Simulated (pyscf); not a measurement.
Optimised with ωB97X-D3(BJ)/def2-SVP in PySCF.

Question: For the elementary gas-phase step H₃C–C⁺=CH–CH₃ → H₂C⁺–CH=CH–CH₃ (singlet surface; C–H broken, C–H formed), what barrier and reaction energy does B3LYP-D3(BJ)/def2-TZVP give, measured from the reactant's lowest minimum found, with the reaction energy taken to the trans product?

Answer: ΔE‡ = 18.6 kcal/mol, ΔE = -19.3 kcal/mol. CCSD(T)/def2-TZVPP + ΔMP2(QZVPP) gives 18.1 kcal/mol and -19.0 kcal/mol. Zero-point energy shifts the barrier by -0.5 kcal/mol. It is a hydrogen shift, with an imaginary mode of 897i cm⁻¹. On the product side the descent ends in the cis isomer of the methylallyl cation, 3.0 kcal/mol over the lowest minimum found (trans) and 34.6 kcal/mol under the saddle at ωB97X-D3(BJ). One saddle was located; it need not be the lowest between these sides. The CCSD(T) − MP2 part came from the unnamed code, without density fitting, on the same reference.
